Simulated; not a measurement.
The gradient vanishes at this geometry of LiO2.

```xyz
3

O     -0.5475     0.0000    -0.6742
Li     1.0842     0.0000    -0.0087
O     -0.5365     0.0000     0.6830
```
Charge 0, spin multiplicity 2.

**Question.** A frequency calculation with PBE/def2-TZVP, unrestricted follows. What does it show?

**Answer.** Minimum. Vibrational wavenumbers (cm⁻¹): 530, 739, 1116. At this point <S²> = 0.75. The multiplicity was held at 2; other spin states were not compared, and one may lie lower.
